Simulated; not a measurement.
cis-NiMe2(NCMe)2 (C6H12N2Ni). Charge 0, multiplicity 1. Geometry r2SCAN-D4/def2-SVP; atoms count from 1.

```xyz
21

Ni   -0.528    0.598   -0.383
C    -0.378    2.384   -1.094
H    -0.755    3.097   -0.336
H    -0.965    2.539   -2.014
H     0.678    2.635   -1.305
C    -2.381    0.701   -0.907
H    -2.808    1.716   -0.877
H    -2.997    0.042   -0.268
H    -2.460    0.335   -1.949
N    -0.776   -1.141    0.188
C    -0.972   -2.250    0.490
C    -1.245   -3.629    0.841
H    -0.335   -4.122    1.218
H    -1.603   -4.185   -0.040
H    -2.019   -3.682    1.623
N     1.240    0.633    0.146
C     2.346    0.721    0.504
C     3.716    0.870    0.952
H     4.070   -0.053    1.436
H     3.795    1.696    1.676
H     4.378    1.093    0.100
```

The restricted singlet is unstable towards broken spin symmetry in Hartree–Fock (as tested in another run); at PBE0-D4/def2-TZVP this wasn't settled.

Question: Estimate the Mulliken populations from the PBE0/def2-TZVP orbitals of the program.

Answer: 
```tsv
atom	charge (e)	d electrons
Ni1	0.06	8.74
C2	-0.62	–
H3	0.11	–
H4	0.12	–
H5	0.08	–
C6	-0.61	–
H7	0.12	–
H8	0.08	–
H9	0.11	–
N10	0.12	–
C11	-0.09	–
C12	-0.27	–
H13	0.17	–
H14	0.18	–
H15	0.18	–
N16	0.11	–
C17	-0.09	–
C18	-0.27	–
H19	0.17	–
H20	0.18	–
H21	0.18	–
```
Mulliken values depend strongly on the basis.

Question: And the Mayer bond orders between heavy atoms (over 0.3)?

Answer: Ni1–C2 0.80 (1.93 Å); Ni1–C6 0.80 (1.93 Å); Ni1–N10 0.63 (1.85 Å); Ni1–N16 0.63 (1.85 Å); N10–C11 2.65 (1.17 Å); C11–C12 0.97 (1.45 Å); N16–C17 2.65 (1.17 Å); C17–C18 0.97 (1.45 Å).
